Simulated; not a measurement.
Results at the PBE0-D4/def2-TZVP geometry: HOMO energy (PBE0/def2-TZVPP) -9.34 eV; size of the dipole moment (PBE/def2-TZVPP) 2.20 D; HOMO energy (PBE/def2-TZVPP) -7.63 eV.

Each molecule was computed in one conformer, which needn't be the lowest.

Task: Which molecule gave them?
A. `CB(O)O`
B. `CCB(CC)CC`
C. `CCB(F)S`
D. `FC(F)(F)B(Cl)Cl`

Result: A. The others give `CCB(F)S`: -8.03, 0.40, -6.80; `FC(F)(F)B(Cl)Cl`: -9.73, 1.46, -8.17; `CCB(CC)CC`: -7.86, 0.12, -6.52.

Wall-clock times of runs on species here: PBE0-D4/def2-TZVP vibrational analysis (3 runs), 2.1 to 3.3 min each. They ran on 2 to 4 threads of Arm Neoverse V1 or Arm Neoverse V2 (where recorded). Some shared hosts; development build.
